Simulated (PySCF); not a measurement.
Isomers of C4H11NSi, mass 101.066 u with the commonest isotopes. Level of theory: PySCF, PBE0-D3(BJ)/def2-SVP geometry optimisation, gas phase. One conformer each, none proved a minimum here; rigid rotors.

Question: Order these by radius of gyration √(Σ m r²/M), smallest first.
A. `[CH3:1][N:2]([SiH3:3])[CH:4]1[CH2:5][CH2:6]1` with C1–N2–C4–C5 -74°
B. `[H]/[N:6]=[CH:5]\[SiH2:4][CH:2]([CH3:1])[CH3:3]` with C1–C2–Si4–C5 -58°, C2–Si4–C5–N6 113°
C. `[CH3:1][N:2]1[CH2:3][CH2:4][CH2:5][SiH2:6]1` with C1–N2–C3–C4 -169°, N2–C3–C4–C5 -41°, C3–C4–C5–Si6 36°, C4–C5–Si6–N2 -19°

Answer: C (1.698 Å), A (1.827 Å), B (2.000 Å).

Question: Order these by rotational constant A, smallest first.
A. `[CH3:1][N:2]([SiH3:3])[CH:4]1[CH2:5][CH2:6]1` with C1–N2–C4–C5 -74°
B. `[CH3:1][N:2]1[CH2:3][CH2:4][CH2:5][SiH2:6]1` with C1–N2–C3–C4 -169°, N2–C3–C4–C5 -41°, C3–C4–C5–Si6 36°, C4–C5–Si6–N2 -19°
C. `[H]/[N:6]=[CH:5]\[SiH2:4][CH:2]([CH3:1])[CH3:3]` with C1–C2–Si4–C5 -58°, C2–Si4–C5–N6 113°

Answer: B (4200 MHz), A (4450 MHz), C (5198 MHz).

Question: Order these by rotational constant B, smallest first.
A. `[H]/[N:6]=[CH:5]\[SiH2:4][CH:2]([CH3:1])[CH3:3]` with C1–C2–Si4–C5 -58°, C2–Si4–C5–N6 113°
B. `[CH3:1][N:2]1[CH2:3][CH2:4][CH2:5][SiH2:6]1` with C1–N2–C3–C4 -169°, N2–C3–C4–C5 -41°, C3–C4–C5–Si6 36°, C4–C5–Si6–N2 -19°
C. `[CH3:1][N:2]([SiH3:3])[CH:4]1[CH2:5][CH2:6]1` with C1–N2–C4–C5 -74°

Answer: A (1553 MHz), C (2123 MHz), B (2767 MHz).

| SMILES | point group | Ia (u·Å²) | Ib (u·Å²) | Ic (u·Å²) | κ | μa (D) | μb (D) | μc (D) |
| --- | --- | --- | --- | --- | --- | --- | --- | --- |
| [H]/N=C\[SiH2]C(C)C | C1 | 97.23 | 325.47 | 385.88 | -0.87 | 2.23 | 0.32 | 0.08 |
| CN([SiH3])C1CC1 | C1 | 113.56 | 238.07 | 323.05 | -0.61 | 0.64 | 0.57 | 0.23 |
| CN1CCC[SiH2]1 | C1 | 120.32 | 182.63 | 279.88 | -0.20 | 0.04 | 0.75 | 0.16 |

Cost: 3 timed runs behind this (PBE0-D3(BJ)/def2-SVP geometry optimisation; inputs of 17 atoms) took 28 to 71 s of wall time each, on one thread of AMD EPYC 9R45 or Intel Xeon at 2.7 GHz (where recorded). Some hosts were shared with other jobs, which can slow a run.
